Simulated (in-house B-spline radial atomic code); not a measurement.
Configurations of the radon ion Rn³⁺, with energies counted from [Xe] 4f14 5d10 6s2 (6p1/2)2 (6p3/2)1. Level of theory: Dirac-Hartree-Fock, average of each configuration as written, Fermi nucleus of rms radius 5.6915 fm; calculated with an all-electron radial atomic-structure program (B-spline basis). Energies include first-order Breit, QED and recoil terms.

Occupations are held fixed; configurations that lie above the ionisation limit could autoionise.

| configuration | E - E(ref) (eV) | highest orbital | its <r> (bohr) |
| --- | --- | --- | --- |
| [Xe] 4f14 5d10 6s2 (6p1/2)1 (6p3/2)2 | 4.2901 | 6p3/2 | 2.237 |
| [Xe] 4f14 5d10 6s2 (6p3/2)3 | 9.4689 | 6p3/2 | 2.229 |
| [Xe] 4f14 5d10 6s2 (6p1/2)2 (6d3/2)1 | 14.669 | 6d3/2 | 3.074 |
| [Xe] 4f14 5d10 6s2 (6p1/2)2 (9g7/2)1 | 34.486 | 9g7/2 | 27.64 |
| [Kr] (4d3/2)3 (4d5/2)6 4f14 5s2 5p6 5d10 6s2 (6p1/2)1 (6p3/2)2 9s1 | 601.08 | 9s1/2 | 10.11 |

Problem. Order these further configurations by energy, lowest first.
A. [Kr] (4d3/2)3 (4d5/2)6 4f14 5s2 5p6 5d10 6s2 (6p1/2)2 (6p3/2)1 (7g7/2)1
B. [Kr] (4d3/2)3 (4d5/2)6 4f14 5s2 5p6 5d10 6s2 (6p1/2)1 (6p3/2)2 (10f7/2)1
C. [Kr] (4d3/2)4 (4d5/2)5 4f14 5s2 5p6 5d10 6s2 (6p1/2)2 (6p3/2)1 (6g9/2)1
D. [Kr] 4d10 4f14 5s2 (5p1/2)1 (5p3/2)4 5d10 6s2 (6p3/2)3 (9d5/2)1
E. [Xe] 4f14 (5d3/2)4 (5d5/2)5 6s2 (6p1/2)2 (6p3/2)1 (7p1/2)1

Solution. E (64.189 eV), D (205.79 eV), C (568.68 eV), A (599.62 eV), B (606.13 eV).

Problem. How far above the reference does [Xe] 4f14 5d10 6s1 (6p3/2)3 (8f5/2)1 lie?

Solution. 60.472 eV; its least bound orbital is 8f5/2 with <r> = 13.99 bohr.

Run times: 12 timed runs behind this took 1.1 to 2.5 s of wall time each (median 1.2 s), on one thread (processor not recorded).
